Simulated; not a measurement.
Input:

Input:
```yaml
crystal:
  periodic: [false, false, false]
  atoms:
    - {symbol: Li, position_ang: [-0.00000000, -0.00000000, -2.02545249]}
    - {symbol: Cl, position_ang: [0.00000000, 0.00000000, 0.35743279]}
basis:
  gaussian:
    orbitals: def2-TZVPD
hamiltonian:
  xc: {name: BLYP}
total_charge: 1
magnetization: {spin_polarized: true, initial_magnetization: 1}
output: {forces: true}
```

Task: Which total energy does the run end on?

Result: -467.45057 Eh (BLYP/def2-TZVPD). The basis has 63 functions.
